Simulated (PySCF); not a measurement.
Species: C5H9FS.
Numbering: `[CH3:1][C@@H:2]1[CH2:3][S:4][C@H:5]([F:6])[CH2:7]1`

Geometry (GFN2-xTB, Å), atoms numbered from 1 in this order:
```
atom  x, y, z in Å
C1    -1.400   -0.662   -0.594
C2    -0.581   -0.106    0.568
C3    -0.430    1.407    0.465
S4     0.955    1.723   -0.689
C5     1.617    0.029   -0.545
F6     1.457   -0.649   -1.728
C7     0.850   -0.654    0.577
H8    -2.416   -0.276   -0.555
H9    -1.440   -1.747   -0.545
H10   -0.961   -0.377   -1.546
H11   -1.078   -0.357    1.510
H12   -0.166    1.854    1.423
H13   -1.318    1.895    0.069
H14    2.697    0.082   -0.376
H15    0.871   -1.734    0.429
H16    1.334   -0.417    1.525
```

Probes without a nucleus sit at each ring's centroid and 1 Å off its mean plane on both sides; NICS is minus the shielding there, NICSzz its component along the normal. Level: GIAO PBE0/pcSseg-1 (PySCF, non-relativistic, gas phase) on the GFN2-xTB geometry, one conformer.

Ring bond lengths (Å), with Mayer bond orders in brackets: C2–C3 1.524 (0.99), C3–S4 1.830 (0.99), S4–C5 1.825 (1.03), C5–C7 1.521 (0.98), C7–C2 1.532 (1.00).

**Question.** Give the NICS values of each ring in ppm.

**Answer.** 
```tsv
ring	type	NICS(0)	NICS(1), two faces	NICS(1)zz, two faces	rms pucker (Å)	centre to ring atoms, mean (Å)
C2–C3–S4–C5–C7	5-membered ring with S; formal bonds all single	-8.6	-5.0 / -4.3	-6.7 / -5.7	0.19	1.37
```

**Question.** What can be read from them?

**Answer.** 
- C2–C3–S4–C5–C7: mean NICS(1)zz -6.2 ppm, shielded. C2, C3, C5, C7 have four or more neighbours, so the value isn't read as a sign of a π ring current.

Cost: about 80 s of CPU time on one thread (grids of density and orbitals included); the machine was shared, so the figure is rough. This is the whole shielding run at PBE0/pcSseg-1, SCF included.
